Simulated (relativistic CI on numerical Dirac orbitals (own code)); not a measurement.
Mc⁷⁰⁺: sensitivity of the levels to the model

Base calculation: Dirac-Coulomb-Breit CI, separate exchange-only KLI orbitals for each configuration, model QED (radiative potential, 1s self-energy scaled to tabulated hydrogen-like ionisation energies up to Z = 110 and extrapolated), unscaled Slater integrals.

Configuration list (outside the closed core [Ar] 3d10): 4s²4p⁶4d⁹, 4s²4p⁶4d⁸4f, 4s²4p⁵4d¹⁰, 4s²4p⁵4d⁹4f, 4s4p⁶4d¹⁰, 4s4p⁶4d⁹4f, 4s²4p⁶4d⁸5s, 4s²4p⁶4d⁷4f5s, 4s²4p⁶4d⁸5p, 4s²4p⁶4d⁸5d, 4s²4p⁵4d⁹5s, 4s²4p⁶4d⁷5s², 4s²4p⁶4d⁶4f5s², 4s²4p⁵4d⁷4f5s², 4s4p⁶4d⁷4f5s². Double excitations out of closed p, d and f shells are left out; levels of such configurations are missing from the list, as are those of other unlisted configurations, and high levels can miss mixing partners.

Variants: (1) P86 correlation estimate; (2) only the first 3 configurations. Shifts of the energy above 4s²4p⁶4d⁹ ²D5/2, in eV, for the lowest level and the first level of each name with at least 55 % of one term (blank where a level changes its place among those of its configuration and J or its character, or is not in the variant):

| Level | Base | Δ(1) | Δ(2) |
| --- | --- | --- | --- |
| 4s²4p⁶4d⁹ ²D5/2 | 0.000 | 0.000 | 0.000 |
| 4s²4p⁶4d⁹ ²D3/2 | 173.158 | -0.002 | -0.545 |
| 4s²4p⁶4d⁸4f ⁴I°15/2 | 447.790 | +2.578 | -2.143 |
| 4s²4p⁶4d⁸4f ⁴H°13/2 | 452.407 | +2.578 | -2.092 |
| 4s²4p⁵4d¹⁰ ²P°3/2 | 532.697 | +0.913 | -1.518 |
| 4s²4p⁶4d⁸4f ⁴F°3/2 | 558.967 | +2.560 | -2.115 |
| 4s²4p⁶4d⁸4f ⁴I°11/2 | 567.130 | +2.578 | -2.137 |
| 4s²4p⁶4d⁸4f ²K°13/2 | 571.302 | +2.578 | -2.141 |
| 4s²4p⁶4d⁸4f ²I°11/2 | 587.622 | +2.578 | -2.134 |
| 4s²4p⁶4d⁸4f ⁴I°13/2 | 620.746 | +2.578 | -2.130 |
| 4s²4p⁶4d⁸4f ²K°15/2 | 625.291 | +2.578 | -2.141 |

At this charge energies of transitions that change n are usually good to better than 1 %, and those within a shell (Δn = 0) to a few per cent.

Ionisation energy from the two ground configurations alone: base 5343.6 eV; P86 correlation estimate 5346.1 eV.

LS names give the leading component of a level, which can be under half, so a name can repeat, a term be missing and a line seem to break the LS rules.

Cost: 3 timed runs behind this took 0.14 to 1.7 s of wall time each, on one thread of Arm Neoverse V2. The hosts were shared with other jobs.
